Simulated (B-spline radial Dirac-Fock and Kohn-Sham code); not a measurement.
Form factor and incoherent scattering function of Bh⁺

System: Bh⁺, configuration [Rn] 5f14 6d4 7s2 (predicted ground configuration).

Input file task.json (cfg lists n, l and occupation; rrms is the nuclear radius in fm):

```json
{"items": [{
  "Z": 107,
  "q": 1,
  "cfg": [[1, 0, 2], [2, 0, 2], [2, 1, 6], [3, 0, 2], [3, 1, 6], [3, 2, 10], [4, 0, 2], [4, 1, 6], [4, 2, 10], [4, 3, 14], [5, 0, 2], [5, 1, 6], [5, 2, 10], [5, 3, 14], [6, 0, 2], [6, 1, 6], [6, 2, 4], [7, 0, 2]],
  "A": 270,
  "rrms": 5.9733,
  "do": ["scatter"],
  "s": [0.0, 0.05, 0.1, 0.15, 0.2, 0.25, 0.3, 0.35, 0.4, 0.45, 0.5, 0.6, 0.7, 0.8, 0.9, 1.0, 1.1, 1.2, 1.4, 1.6, 1.8, 2.0, 2.5, 3.0, 3.5, 4.0, 5.0, 6.0],
  "pz": [0, 0.1, 0.2, 0.3, 0.4, 0.5, 0.6, 0.8, 1.0, 1.2, 1.4, 1.6, 1.8, 2.0, 2.5, 3.0, 4.0, 5.0, 7.0, 10.0, 15.0, 20.0, 30.0, 40.0, 60.0, 100.0],
  "hv_scatter": [1000, 8047.8, 10000, 17479.3, 100000, 200000, 500000, 1000000]
}]}
```

Run with: `python xray_run.py task.json out`

Model: Dirac-Fock densities. Program: a radial B-spline solver. f₀ is the Fourier transform of the spherical electron density, S the Waller-Hartree incoherent function, and s = sin θ/λ.

```
s (Å⁻¹)       f₀       S
      0  106.000   0.000
   0.05  104.704   1.564
    0.1  101.269   4.956
   0.15   96.657   8.473
    0.2   91.672  11.777
   0.25   86.731  14.937
    0.3   81.983  17.893
   0.35   77.476  20.628
    0.4   73.237  23.198
   0.45   69.286  25.652
    0.5   65.631  27.999
    0.6   59.198  32.351
    0.7   53.826  36.313
    0.8   49.334  39.993
    0.9   45.549  43.423
      1   42.318  46.602
    1.1   39.520  49.557
    1.2   37.054  52.325
    1.4   32.815  57.358
    1.6   29.173  61.640
    1.8   25.941  65.152
      2   23.083  68.058
    2.5   17.699  73.919
      3   14.579  78.843
    3.5   12.734  83.033
      4   11.311  86.414
      5    8.723  91.155
      6    6.742  94.320
```

f₀ starts at the number of electrons, 106, and has fallen to half at s ≈ 0.72 Å⁻¹. The sum of ⟨r²⟩ over the electrons is 72.72 bohr².

Values without a named source are computed, but for edge energies of neutral atoms, which are taken from tables.
